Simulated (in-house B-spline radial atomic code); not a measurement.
# RPA and G0W0 on TPSS: Og³⁺

Configuration [Rn] 5f14 6d10 7s2 7p3, highest spin, mean-field start TPSS. Computed with a B-spline radial code for spherical atoms: all electrons, scalar-relativistic (spin-free one-electron X2C), finite nucleus, each spin shell either full or empty, empty states to l = 9 with an (l + 1/2)⁻⁴ tail; G0W0 by contour deformation at full frequency.

The configuration is carried over from the isoelectronic series.

Without the two-electron picture change, the correlation of inner shells comes somewhat too large for so heavy an element.

Spin-orbit coupling, left out, splits p levels strongly here.

Command:
```bash
python run_gw.py task.json out
```
Settings (radii: box in bohr, nucleus in fm):
```
Z                        118
electrons                115
configuration            [Rn] 5f14 6d10 7s2 7p3
hamiltonian              x2c
method                   tpss,tpss
lmax                     9
rms_radius               6.13519
spin_polarised           True
box_radius               14.14
intervals                67
```

Cost of the run: 15 s on 1 thread of Arm Neoverse V1, on a shared host.

Energies (hartree):

```json
{"term": "mean-field total", "value": "-54322.66304"}
{"term": "Hartree-Fock functional on these orbitals", "value": "-54305.24342"}
{"term": "direct second order", "value": "-12.975"}
{"term": "second-order exchange", "value": "3.0975"}
{"term": "SOSEX correction", "value": "2.9497"}
```

**Question.** What is the RPA correlation energy, and what remains with SOSEX?

**Answer.** RPA gives -11.487 hartree (-2.72 eV per electron); RPA + SOSEX gives -8.5368, and the second-order doubles -9.8775 hartree (no singles). RPA lacks exchange-type terms and so overcorrelates at short range.

Quasi-particle levels (eV):

| level | occupied | mean field | Σx - vxc | Σc | QP weight | G0W0 |
| --- | --- | --- | --- | --- | --- | --- |
| 7p up | yes | -33.19 | -4.50 | ? | ? | ? |
| 7s down | yes | -53.77 | -4.48 | -1.62 | 0.929 | -59.87 |
| 7p down | no | -30.76 | 6.03 | -2.50 | 0.942 | -27.234 |

G0W0 = mean field + (Σx - vxc) + Σc, with Σc (partial-wave tail included) taken at the quasi-particle energy. Only the outer levels were computed. Levels of low weight are left out.

**Question.** Where does G0W0 put 7p up?

**Answer.** At -38.38 eV, with Σc = -0.68 eV and a quasi-particle weight of 0.942.
